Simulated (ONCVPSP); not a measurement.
## Cutoff test, Er (Z = 68), ONCV

* Element: Er
* Generator: ONCVPSP 4.0.1
* Type: optimised norm-conserving Vanderbilt (ONCV)
* Functional: PBEsol
* Relativity: scalar-relativistic
* Frozen core: [Kr] 4d10
* Valence charge: 22
* Reference configuration: 4f12 5s2 5p6 6s1 6p1
* Partial waves: 5s+6s: rc 2.15 bohr, ncon 4, nbas 8, qcut 7 1/bohr, 2 projectors; 5p+6p: rc 2.75 bohr, ncon 4, nbas 9, qcut 5.5 1/bohr, 2 projectors; d scattering state at 0.39 Ha: rc 2.80 bohr, ncon 4, nbas 7, qcut 3.6 1/bohr, 2 projectors, debl 0.5 Ha; 4f: rc 0.85 bohr, ncon 5, nbas 10, qcut 19.8 1/bohr, 1 projector
* Local potential: polynomial inside 0.65 bohr (lpopt 4, dvloc0 3 Ha)
* Core correction: Teter function, fcfact 4, rcfact 1.35

In the d channel the program set the typed energies aside and used -0.073, 0.427 Ha.

For each optimised wave give the share of its norm inside rc, the residual kinetic energy above qcut (Ha) and the cutoffs (Ha) for errors of 10, 1, 0.1 and 0.01 mHa per electron.

| wave | norm inside rc | residual KE | 10 mHa | 1 mHa | 0.1 mHa | 0.01 mHa |
| --- | --- | --- | --- | --- | --- | --- |
| 5s | 0.967 | 2.3e-08 | 10.0 | 13.8 | 16.8 | 19.2 |
| 6s | 0.068 | 1.7e-08 | 6.4 | 12.3 | 16.1 | 19.0 |
| 5p | 0.974 | 1.8e-08 | 6.5 | 8.6 | 10.4 | 11.9 |
| 6p | 0.049 | 1.1e-09 | 3.9 | 6.2 | 8.2 | 9.9 |
| d projector 1 | 0.491 | 1.3e-03 | 4.9 | 7.3 | 19.1 | 23.1 |
| d projector 2 | 0.242 | 3.2e-03 | 5.5 | 7.4 | 13.4 | 21.6 |
| 4f | 0.641 | 1.8e-04 | 156.2 | 177.4 | 367.9 | not reached |

The occupied waves need 177 Ha and 368 Ha for 1 and 0.1 mHa. Note: ghosts flagged at negative energy: s at -342.5 eV, p at -63.9 eV; GHOST(+) flagged for d at 33.2 eV. A true bound ghost makes a file unfit for plane-wave use. Tests left out (the all-electron energies of this program are off by 10 to 40 meV for near-neutral 4f atoms).

Time and hardware: the ONCVPSP run behind this took 5.6 s on one thread (processor not recorded).
